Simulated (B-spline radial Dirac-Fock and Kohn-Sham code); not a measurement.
## The free radon atom: differential elastic cross section for electrons at 248 eV

Level of theory: relativistic (Dirac) partial waves in the static field of the Dirac-Fock atom with Furness-McCarthy exchange, without polarisation or absorption potentials; a radial finite-basis atomic code. Below a few hundred eV the neglected polarisation potential matters, most of all at small angles.

| θ (°) | dσ/dΩ (Å²/sr) | Sherman function |
| --- | --- | --- |
| 5 | 20.1 | 0.001 |
| 10 | 12.2 | 0.004 |
| 15 | 6.72 | 0.014 |
| 20 | 3.99 | 0.028 |
| 25 | 2.41 | 0.044 |
| 30 | 1.24 | 0.058 |
| 35 | 0.469 | 0.060 |
| 40 | 0.149 | -0.085 |
| 45 | 0.175 | -0.226 |
| 50 | 0.352 | -0.140 |
| 55 | 0.502 | -0.088 |
| 60 | 0.531 | -0.056 |
| 65 | 0.438 | -0.029 |
| 70 | 0.282 | 0.005 |
| 75 | 0.132 | 0.070 |
| 80 | 0.0377 | 0.277 |
| 85 | 0.00790 | 0.801 |
| 90 | 0.0226 | -0.027 |
| 95 | 0.0500 | -0.156 |
| 100 | 0.0658 | -0.200 |
| 105 | 0.0626 | -0.249 |
| 110 | 0.0489 | -0.309 |
| 115 | 0.0384 | -0.319 |
| 120 | 0.0402 | -0.206 |
| 125 | 0.0520 | -0.081 |
| 130 | 0.0633 | -0.015 |
| 135 | 0.0621 | 0.015 |
| 140 | 0.0446 | 0.032 |
| 145 | 0.0186 | 0.039 |
| 150 | 0.00183 | -0.354 |
| 155 | 0.0127 | -0.167 |
| 160 | 0.0606 | -0.053 |
| 165 | 0.139 | -0.025 |
| 170 | 0.228 | -0.013 |
| 175 | 0.297 | -0.006 |

The total elastic cross section is 6.51 Å², the first transport cross section 1.34 Å² and the second, weighted with (3/2) sin²θ, 2.28 Å². The mean deflection is ⟨1 − cos θ⟩ = 0.206, and 5.1 % of the collisions scatter beyond 90°.

On this grid of angles the cross section has minima near 40°, 85°, 115°, 150°, from interference among the few low partial waves with large phase shifts.

Values without a named source are computed, but for edge energies of neutral atoms, which are taken from tables.
